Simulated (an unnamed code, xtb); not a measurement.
## C2H3AlO: which of two structures lies lower

Structure X is `C#[C][AlH][OH]`, a singlet and structure Y is a singlet given by its coordinates. Both are isolated molecules in the gas phase, relaxed with r2SCAN-D4/def2-SVP; the shapes shown needn't be the lowest conformers.

X (Å):

```
atom    x (Å)    y (Å)    z (Å)
   C   0.2618  -0.4084  -1.1210
   C   0.4648  -0.1741  -2.3070
  Al  -0.0364  -0.7961   0.7289
   O  -1.1258   0.1416   1.6378
   H  -1.6411   0.8869   1.3174
   H   0.6869  -1.9663   1.4878
   H   0.6435   0.0313  -3.3486
```

Y (Å):

```xyz
7

C    -0.7963    0.3881    0.3019
C    -0.2981    0.9570   -0.8354
Al   -1.4252    2.3743   -0.2671
O    -1.6873    1.1414    1.0240
H    -0.5781   -0.6070    0.7254
H     0.4147    0.4765   -1.5034
H    -2.0685    3.8090   -0.4082
```

Close contacts (Å): C1–C2 1.37, C1–Al3 2.16, C1–O4 1.37, C2–Al3 1.90, Al3–O4 1.80, C1–H5 1.10, C2–H6 1.09, Al3–H7 1.58.

Runs give these differences E(Y) − E(X): GFN2-xTB +0.457 eV; HF/STO-3G −0.657 eV (at GFN2-xTB geometries); r2SCAN-D4/def2-SVP//GFN2-xTB +0.098 eV.

Problem. Estimate which is lower in electronic energy at CCSD(T)/def2-TZVP, and by roughly how much.

Solution. The CCSD(T)/def2-TZVP calculation puts structure X lower, by 0.586 eV.

The same difference at several levels:

```
                       level            geometry  E(Y) − E(X) (eV)  departure from the last row (eV)  job, with rough time for the two
                    GFN2-xTB            GFN2-xTB              +0.457                            −0.130              optimisation
                   HF/STO-3G            GFN2-xTB              −0.657                            −1.244              single point, 0.28 s
r2SCAN-D4/def2-SVP//GFN2-xTB            GFN2-xTB              +0.098                            −0.489               single point, 2.3 s
          r2SCAN-D4/def2-SVP  r2SCAN-D4/def2-SVP              +0.177                            −0.409                optimisation, 36 s
                HF/def2-TZVP  r2SCAN-D4/def2-SVP              +0.744                            +0.157           part of the CCSD(T) run
               MP2/def2-TZVP  r2SCAN-D4/def2-SVP              +0.651                            +0.065           part of the CCSD(T) run
           CCSD(T)/def2-TZVP  r2SCAN-D4/def2-SVP              +0.586                                                  single point, 41 s
```

HF/STO-3G puts the two in the other order. The largest departure from CCSD(T)/def2-TZVP is that of HF/STO-3G, 1.244 eV.

With harmonic frequencies from r2SCAN-D4/def2-SVP (ideal gas, rigid rotor, one conformer each, 298.15 K, 1 atm): on the last row, ΔE + ΔZPE = +0.651, ΔH = +0.614, ΔG = +0.695 eV.

The correlated steps freeze 8 core orbitals. Run with the unnamed code, xtb 6.7.1; the last row on 1 thread of Intel(R) Xeon(R) Platinum 8488C (Sapphire Rapids) on a shared host.

Wall-clock times with 7 atoms in the input: unnamed code (10 runs), 0.14 to 52 s each. They ran on one thread of Intel Xeon Platinum 8488C (Sapphire Rapids). The machines were shared, so the times are rough. The unnamed code was a development build.
